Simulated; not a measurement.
Values are calculated unless marked as measured or tabulated.
S4+, 12 electrons, occupied as [Ne] 3s1.75 4s0.25 (fractional occupations, a model configuration). Level of theory: non-relativistic Kohn-Sham, AM05, spin-unpolarised, spherical densities, point nucleus (a radial shooting solver on a logarithmic mesh with Libxc functionals).

Unscreened Slater integrals over Kohn-Sham orbitals (eV).

F0(4s,4s): 7.6695
F0(4s,3s): 9.5497
G0(4s,3s): 0.70279
F0(4s,2p): 10.830
G1(4s,2p): 0.46385
F0(4s,2s): 10.766
G0(4s,2s): 0.35844
F0(3s,3s): 16.721
F0(3s,2p): 22.051
G1(3s,2p): 1.8625
F0(3s,2s): 21.816
G0(3s,2s): 1.4832
F0(2p,2p): 56.707
F2(2p,2p): 26.272
F0(2p,2s): 53.503
G1(2p,2s): 31.651
F0(2s,2s): 51.387

The calculation behind this needed 0.08 s on one thread (processor not recorded).
